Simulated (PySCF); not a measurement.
C5H5Tl, charge -1, doublet, at a GFN2-xTB geometry (such geometries of metal compounds can be far from the true shape) (a state made from the parent by changing its charge; the spin is typed, not shown lowest) (core potentials on Tl) (in this run its highest filled SCF level lies above zero, so its values depend strongly on the basis, on diffuse functions most of all); PySCF with DF-BLYP/def2-SV(P).

Input for PySCF:
```python
from pyscf import gto, scf, dft

mol = gto.M(
    atom='''
Tl    0.49955650    0.05432898   -0.46385406
C    -0.57076830   -1.21031528    1.33460886
C    -1.77067056   -1.01348084    0.53804571
C    -2.04537472    0.32974821    0.39952375
C    -1.04926125    1.12938587    1.09332463
C    -0.10995592    0.16341922    1.80270906
H    -0.51638746   -2.06795827    2.00917007
H    -2.39607902   -1.82261880    0.17164438
H    -2.92084912    0.74336513   -0.09297552
H    -1.35954621    2.05486012    1.58399992
H     0.00496998    0.29916092    2.89106764
''',
    basis='def2-sv(p)',
    ecp={'Tl': 'def2-sv(p)'},
    charge=-1,
    spin=1,
    verbose=4,
)

mf = dft.UKS(mol)
mf.xc = 'blyp'
mf.conv_tol_grad = 1e-7
mf = mf.density_fit(auxbasis='def2-universal-jkfit')
mf.kernel()
mf.analyze()
```

It wrote (shortened):

```
PySCF version 2.14.0

[INPUT] verbose = 4
[INPUT] num. atoms = 11
[INPUT] num. electrons = 57
[INPUT] charge = -1
[INPUT] spin (= nelec alpha-beta = 2S) = 1
[INPUT] symmetry False subgroup None
[INPUT] Mole.unit = angstrom
[INPUT] Symbol           X                Y                Z      unit          X                Y                Z       unit  Magmom
[...]
nuclear repulsion = 293.569298254913
number of shells = 50
number of NR pGTOs = 201
number of NR cGTOs = 106
basis = def2-sv(p)
ecp = {'Tl': 'def2-sv(p)'}

******** <class 'pyscf.df.df_jk.DFUKS'> ********
method = DFUKS
initial guess = minao
damping factor = 0
level_shift factor = 0
DIIS = <class 'pyscf.scf.diis.CDIIS'>
diis_start_cycle = 1
diis_space = 8
diis_damp = 0
SCF conv_tol = 1e-09
SCF conv_tol_grad = 1e-07
SCF max_cycles = 50
direct_scf = False
number electrons alpha = 29  beta = 28
XC library pyscf.dft.libxc version 7.1.2
    S. Lehtola, C. Steigemann, M. J. T. Oliveira, and M. A. L. Marques,  SoftwareX 7, 1–5 (2018)
XC functionals = blyp
    A. D. Becke,  Phys. Rev. A 38, 3098 (1988)
    C. Lee, W. Yang, and R. G. Parr,  Phys. Rev. B 37, 785 (1988)
    B. Miehlich, A. Savin, H. Stoll, and H. Preuss,  Chem. Phys. Lett. 157, 200 (1989)
radial grids:
    Treutler-Ahlrichs [JCP 102, 346 (1995); DOI:10.1063/1.469408] (M4) radial grids

becke partition: Becke, JCP 88, 2547 (1988); DOI:10.1063/1.454033
pruning grids: <function nwchem_prune>
grids dens level: 3
symmetrized grids: False
atomic radii adjust function: <function treutler_atomic_radii_adjust>
small_rho_cutoff = 0
tot grids = 142560
init E= -344.35374557699

cycle= 1 E= -364.088832696605  delta_E= -19.7  |g|= 1.54  |ddm|= 9.37
cycle= 2 E= -322.543334525952  delta_E= 41.5  |g|= 4.33  |ddm|= 41.7
cycle= 3 E= -363.606400796148  delta_E= -41.1  |g|= 1.57  |ddm|= 41.6
cycle= 4 E= -365.398784560024  delta_E= -1.79  |g|= 0.654  |ddm|= 2.54
cycle= 5 E= -365.495274000739  delta_E= -0.0965  |g|= 0.502  |ddm|= 2.18
cycle= 6 E= -365.587198392474  delta_E= -0.0919  |g|= 0.391  |ddm|=  2.1
cycle= 7 E= -365.680856713617  delta_E= -0.0937  |g|= 0.09  |ddm|= 1.21
cycle= 8 E= -365.683415042069  delta_E= -0.00256  |g|= 0.0732  |ddm|= 0.339
cycle= 9 E= -365.686349123967  delta_E= -0.00293  |g|= 0.0117  |ddm|= 0.114
cycle= 10 E= -365.686447786929  delta_E= -9.87e-05  |g|= 0.00505  |ddm|= 0.0647
cycle= 11 E= -365.686473380174  delta_E= -2.56e-05  |g|= 0.00169  |ddm|= 0.0329
cycle= 12 E= -365.686475168755  delta_E= -1.79e-06  |g|= 0.000786  |ddm|= 0.00325
cycle= 13 E= -365.686475722545  delta_E= -5.54e-07  |g|= 0.000173  |ddm|= 0.00202
cycle= 14 E= -365.686475696345  delta_E= 2.62e-08  |g|= 0.000277  |ddm|= 0.000891
cycle= 15 E= -365.68647574319  delta_E= -4.68e-08  |g|= 3.26e-05  |ddm|= 0.000586
cycle= 16 E= -365.686475743829  delta_E= -6.38e-10  |g|= 8.32e-06  |ddm|= 9.63e-05
cycle= 17 E= -365.686475743865  delta_E= -3.64e-11  |g|= 4.56e-06  |ddm|= 2.74e-05
cycle= 18 E= -365.68647574388  delta_E= -1.51e-11  |g|= 8.22e-07  |ddm|= 1.39e-05
cycle= 19 E= -365.686475743883  delta_E= -3.07e-12  |g|= 4.8e-07  |ddm|= 5.11e-06
cycle= 20 E= -365.686475743882  delta_E= 1.36e-12  |g|= 2.59e-07  |ddm|= 1.4e-06
cycle= 21 E= -365.686475743882  delta_E=    0  |g|= 2.23e-07  |ddm|= 1.06e-06
cycle= 22 E= -365.686475743883  delta_E= -6.82e-13  |g|= 6.89e-08  |ddm|= 9.81e-07
Extra cycle  E= -365.686475743881  delta_E= 1.82e-12  |g|= 2.74e-07  |ddm|= 1.22e-06
converged SCF energy = -365.686475743881  <S^2> = 0.75276786  2S+1 = 2.0027659
**** SCF Summaries ****
Total Energy =                        -365.686475743880692
Nuclear Repulsion Energy =             293.569298254912837
One-electron Energy =                -1155.479830151016813
Two-electron Energy =                  496.224056152223284
Two-electron Coulomb Energy =          540.215338671649306
DFT Exchange-Correlation Energy =      -43.991282519425994
**** MO energy ****
                             alpha | beta                alpha | beta
[...]
spin_pop of  0 Tl 5s       -0.00001
spin_pop of  0 Tl 6s        0.00133
spin_pop of  0 Tl 7s        0.00453
spin_pop of  0 Tl 8s        0.00333
spin_pop of  0 Tl 5px       0.00023
spin_pop of  0 Tl 5py       0.00008
spin_pop of  0 Tl 5pz       0.00008
spin_pop of  0 Tl 6px       0.00661
spin_pop of  0 Tl 6py      -0.00035
spin_pop of  0 Tl 6pz       0.00017
spin_pop of  0 Tl 7px       0.00022
spin_pop of  0 Tl 7py      -0.00003
spin_pop of  0 Tl 7pz      -0.00008
spin_pop of  0 Tl 8px       0.23919
spin_pop of  0 Tl 8py       0.00019
spin_pop of  0 Tl 8pz       0.02990
spin_pop of  0 Tl 5dxy     -0.00003
spin_pop of  0 Tl 5dyz     -0.00004
spin_pop of  0 Tl 5dz^2     0.01425
spin_pop of  0 Tl 5dxz      0.00242
spin_pop of  0 Tl 5dx2-y2    0.00136
spin_pop of  0 Tl 6dxy      0.00018
spin_pop of  0 Tl 6dyz      0.00059
spin_pop of  0 Tl 6dz^2     0.00070
spin_pop of  0 Tl 6dxz      0.00123
spin_pop of  0 Tl 6dx2-y2    0.00010
spin_pop of  1 C 1s       -0.00000
spin_pop of  1 C 2s        0.02412
spin_pop of  1 C 3s        0.00191
spin_pop of  1 C 2px       0.08451
spin_pop of  1 C 2py       0.00853
spin_pop of  1 C 2pz       0.08148
spin_pop of  1 C 3px       0.00017
spin_pop of  1 C 3py       0.00062
spin_pop of  1 C 3pz       0.00421
spin_pop of  1 C 3dxy     -0.00000
spin_pop of  1 C 3dyz     -0.00006
spin_pop of  1 C 3dz^2     0.00002
spin_pop of  1 C 3dxz      0.00012
spin_pop of  1 C 3dx2-y2   -0.00006
spin_pop of  2 C 1s       -0.00000
spin_pop of  2 C 2s        0.00248
spin_pop of  2 C 3s        0.00235
spin_pop of  2 C 2px       0.02599
spin_pop of  2 C 2py       0.00187
spin_pop of  2 C 2pz       0.02487
spin_pop of  2 C 3px      -0.00022
spin_pop of  2 C 3py       0.00012
spin_pop of  2 C 3pz      -0.00032
spin_pop of  2 C 3dxy      0.00010
spin_pop of  2 C 3dyz      0.00012
spin_pop of  2 C 3dz^2     0.00006
spin_pop of  2 C 3dxz      0.00036
spin_pop of  2 C 3dx2-y2    0.00029
spin_pop of  3 C 1s       -0.00000
spin_pop of  3 C 2s        0.00247
spin_pop of  3 C 3s        0.00234
spin_pop of  3 C 2px       0.01935
spin_pop of  3 C 2py       0.00375
spin_pop of  3 C 2pz       0.02952
spin_pop of  3 C 3px      -0.00011
spin_pop of  3 C 3py       0.00008
spin_pop of  3 C 3pz      -0.00036
spin_pop of  3 C 3dxy      0.00029
spin_pop of  3 C 3dyz      0.00031
spin_pop of  3 C 3dz^2    -0.00002
spin_pop of  3 C 3dxz      0.00026
spin_pop of  3 C 3dx2-y2    0.00007
spin_pop of  4 C 1s       -0.00000
spin_pop of  4 C 2s        0.02416
spin_pop of  4 C 3s        0.00175
spin_pop of  4 C 2px       0.06269
spin_pop of  4 C 2py       0.01841
spin_pop of  4 C 2pz       0.09349
spin_pop of  4 C 3px      -0.00021
spin_pop of  4 C 3py       0.00042
spin_pop of  4 C 3pz       0.00457
spin_pop of  4 C 3dxy     -0.00006
spin_pop of  4 C 3dyz     -0.00008
spin_pop of  4 C 3dz^2     0.00003
spin_pop of  4 C 3dxz      0.00014
spin_pop of  4 C 3dx2-y2   -0.00002
spin_pop of  5 C 1s       -0.00000
spin_pop of  5 C 2s        0.02629
spin_pop of  5 C 3s        0.00289
spin_pop of  5 C 2px       0.08799
spin_pop of  5 C 2py      -0.00034
spin_pop of  5 C 2pz       0.01412
spin_pop of  5 C 3px       0.01214
spin_pop of  5 C 3py       0.00040
spin_pop of  5 C 3pz       0.00025
spin_pop of  5 C 3dxy     -0.00002
spin_pop of  5 C 3dyz     -0.00001
spin_pop of  5 C 3dz^2     0.00001
spin_pop of  5 C 3dxz      0.00003
spin_pop of  5 C 3dx2-y2    0.00020
spin_pop of  6 H 1s        0.00035
spin_pop of  6 H 2s        0.00016
spin_pop of  7 H 1s       -0.00301
spin_pop of  7 H 2s        0.00208
spin_pop of  8 H 1s       -0.00301
spin_pop of  8 H 2s        0.00208
spin_pop of  9 H 1s        0.00035
spin_pop of  9 H 2s        0.00016
spin_pop of  10 H 1s        0.02351
spin_pop of  10 H 2s        0.00038
In total            29.00000 | 28.00000

WARN: System has nonzero charge -1; the dipole moment is origin-dependent.
Location of origin: [0. 0. 0.]

Dipole moment(X, Y, Z, Debye): -0.24021, -0.14511, -0.93109
```
